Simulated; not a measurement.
Consider the homolysis of the B–Ga bond: `C[B](C)[GaH2]` → `C[B]C`• + `[GaH2]`•.

Computed with an electronic-structure code on PBE0-D4/def2-TZVP structures; ΔE is electronic, products minus reactants. CBS: MP2 limit from def2 TZ/QZ plus the TZ coupled-cluster correction, frozen cores. This one scheme is used for every species. Functionals use def2-TZVPP. No spin–orbit coupling; open shells (•) take unrestricted orbitals. For Ga outer-core shells are correlated without core-valence functions, which leaves a few kJ/mol of doubt a bond. Scalar relativity is left out up to krypton.

```tsv
species	revPBE-D4 energy (Eh)
`C[B](C)[GaH2]`	-2030.59130
`C[B]C`•	-104.62404
`[GaH2]`•	-1925.85288
```

Task: Work out ΔE.

Result: ΔE = (-104.62404) + (-1925.85288) − (-2030.59130) = 0.11438 Eh = +71.8 kcal/mol. CCSD(T)/CBS gives +79.9 kcal/mol.

Largest T1 diagnostic among the species: 0.015.

Leaving LDA and LC-ωPBE aside and taking each functional with its dispersion term where it has one, the values, not all of them listed here, spread over 7.3 kcal/mol, from r2SCAN0-D4 to ωB97X-V. LDA lies +12.4 kcal/mol from PBE without D4, its usual overbinding. In def2-TZVPP, CCSD(T) changes the Hartree–Fock value by +26.3 kcal/mol (the triples alone add +1.9 kcal/mol) and MP2 changes it by +27.3 kcal/mol; breaking electron pairs costs correlation energy, which Hartree–Fock lacks. At CCSD(T), def2-SVP lies −6.8 kcal/mol from the extrapolated value and def2-TZVPP −3.2 kcal/mol: correlation converges slowly with the basis, and small sets miss more of it in the bonded molecule than in its fragments.

Wall-clock times of runs on species here (3 to 12 atoms): revPBE-D4/def2-TZVPP single point (3 runs), 1.4 to 3 s each; LC-wPBE/def2-TZVPP single point (3 runs), 1.9 to 4.6 s each; wB97X-V/def2-TZVPP single point (3 runs), 4.6 to 9.5 s each; PBE0-D4/def2-TZVP vibrational analysis (2 runs), 1.8 to 2 min each. They ran on 2 to 4 threads of AMD EPYC 9R14 (where recorded). Some hosts were shared, and the program was a development build.
